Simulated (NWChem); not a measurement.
System: AlH4SF; SMILES of its parts S.[F][AlH2]

NWChem input:

```
start job
memory heap 200 mb stack 900 mb global 1100 mb
geometry units angstroms
  Al    -0.403426    -0.702569    -0.738235
  H      0.109012    -2.076088    -0.262312
  H     -1.898339    -0.401236    -0.922234
  F      0.688818     0.282093    -1.505284
  S     -0.058616     0.450771     1.476408
  H      1.206847     0.030586     1.474077
  H      0.263148     1.596589     0.876879
end
basis spherical
  * library 6-31g*
end
dft
  xc b3lyp
  iterations 150
end
driver
  maxiter 120
end
task dft optimize
task dft freq
```

Output (shortened):

```
             Northwest Computational Chemistry Package (NWChem) 7.3.0
             --------------------------------------------------------

 C1  symmetry detected

                             Geometry "geometry" -> ""
                             -------------------------

 Output coordinates in angstroms (scale by  1.889725989 to convert to a.u.)

  No.       Tag          Charge          X              Y              Z
 ---- ---------------- ---------- -------------- -------------- --------------
    1 Al                  13.0000    -0.65928830    -0.90136668    -0.00779839
    2 H                    1.0000    -1.37366053    -0.81708184     1.35536640
    3 H                    1.0000    -1.42598972    -0.91186864    -1.33876823
    4 F                    9.0000     0.90136231    -1.46286429    -0.00456305
    5 S                   16.0000     0.08742863     1.50609294    -0.02461194
    6 H                    1.0000     0.63999801     1.32088418     1.17468880
    7 H                    1.0000     1.21928132     1.19412468    -0.65504930

 Effective nuclear repulsion energy (a.u.)     145.5160192661

                                Z-matrix (autoz)
                                --------

 Units are Angstrom for bonds and degrees for angles

[...]

      ----------------------
      Optimization converged
      ----------------------

  Step       Energy      Delta E   Gmax     Grms     Xrms     Xmax
  ---- ---------------- -------- -------- -------- -------- --------
@   12    -742.92894566 -3.7D-08  0.00003  0.00001  0.00055  0.00108
                                     ok       ok       ok       ok

                                Z-matrix (autoz)
                                --------

 Units are Angstrom for bonds and degrees for angles

[...]

 Rotational Constants
 --------------------
 A=   0.438384 cm-1  (  0.630722 K)
 B=   0.103892 cm-1  (  0.149474 K)
 C=   0.089234 cm-1  (  0.128385 K)

 Temperature                      =   298.15K
 frequency scaling parameter      =   1.0000

 Zero-Point correction to Energy  =   21.690 kcal/mol  (  0.034566 au)
 Thermal correction to Energy     =   25.518 kcal/mol  (  0.040666 au)
 Thermal correction to Enthalpy   =   26.110 kcal/mol  (  0.041609 au)

 Total Entropy                    =   76.850 cal/mol-K
   - Translational                =   39.108 cal/mol-K (mol. weight =  81.9833)
   - Rotational                   =   25.476 cal/mol-K (symmetry #  =        1)
   - Vibrational                  =   12.265 cal/mol-K

 Cv (constant volume heat capacity) =   19.184 cal/mol-K
   - Translational                  =    2.979 cal/mol-K
   - Rotational                     =    2.979 cal/mol-K
   - Vibrational                    =   13.225 cal/mol-K

[normal modes left out]

 ----------------------------------------------------------------------------
 Normal Eigenvalue ||           Projected Infra Red Intensities
  Mode   [cm**-1]  || [atomic units] [(debye/angs)**2] [(KM/mol)] [arbitrary]
 ------ ---------- || -------------- ----------------- ---------- -----------
    1        0.000 ||    0.000028           0.001         0.028       0.004
    2        0.000 ||    0.000021           0.000         0.021       0.003
    3        0.000 ||    0.002148           0.050         2.094       0.335
    4        0.000 ||    0.001861           0.043         1.814       0.290
    5        0.000 ||    0.001713           0.040         1.670       0.267
    6        0.000 ||    0.002201           0.051         2.146       0.343
    7      114.963 ||    0.007587           0.175         7.396       1.183
    8      126.717 ||    0.021622           0.499        21.078       3.370
    9      207.195 ||    0.029805           0.688        29.055       4.645
   10      287.482 ||    0.011790           0.272        11.494       1.838
   11      443.176 ||    0.000669           0.015         0.652       0.104
   12      566.773 ||    0.022554           0.520        21.986       3.515
   13      604.062 ||    0.077433           1.786        75.485      12.069
   14      687.245 ||    0.482044          11.121       469.921      75.131
   15      770.108 ||    0.049538           1.143        48.292       7.721
   16      845.584 ||    0.231903           5.350       226.071      36.144
   17     1252.174 ||    0.001164           0.027         1.135       0.181
   18     1933.576 ||    0.092810           2.141        90.475      14.465
   19     1935.099 ||    0.310392           7.161       302.586      48.378
   20     2693.913 ||    0.000081           0.002         0.079       0.013
   21     2711.755 ||    0.000000           0.000         0.000       0.000
 ----------------------------------------------------------------------------
```

Level: B3LYP/6-31G* (spherical d). B3LYP is NWChem's, with the RPA form of VWN correlation.
